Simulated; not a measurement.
Total energies of [Mn(bpy)2]2+ (C20H16MnN4²⁺) from the program at PBE-D4/def2-TZVP, gas phase (1 Eh = 27.2114 eV = 2625.5 kJ/mol). The reference geometry is relaxed at r2SCAN-D4/def2-SVP.

| state | geometry | energy (Eh) |
| --- | --- | --- |
| charge 2 sextet | reference | -2140.35307 |
| charge 3 septet | reference | -2139.82976 |
| charge 2 quartet | relaxed at r2SCAN-D4/def2-SVP | -2140.33788 |

Single mean-field runs in def2-TZVP are fitted with def2-universal-jkfit.

(1) Work out the vertical ionisation energy to the septet.

(2) Which of the charge 2 states is lowest, and how far above it are the others?

(1) E(charge 3 septet) − E(charge 2 sextet) = -2139.82976 − (-2140.35307) = 0.52331 Eh = 14.24 eV. For comparison, −ε of the highest occupied level of the spin that leaves is 12.53 eV at this level, 1.71 eV less.

(2) The sextet. quartet: -2140.33788 − (-2140.35307) = 0.01519 Eh = 39.9 kJ/mol.

At PBE-D4/def2-TZVP the gap within one spin of the charge 3 septet nearly closes, so an electron or hole may be smeared out by delocalisation error.  The doublet lies 1.29 eV above the sextet at this level but is left out (at the level of its geometry, ⟨S²⟩ 1.76, where a pure state has 0.75).

Timing: 3 timed runs behind this (PBE-D4/def2-TZVP single point; inputs of 41 atoms) took 11 to 13 s of wall time each, on one NVIDIA H100 GPU, with 2 threads of AMD EPYC 7R13. The hosts and some GPUs were shared with other jobs. The program was a development build.
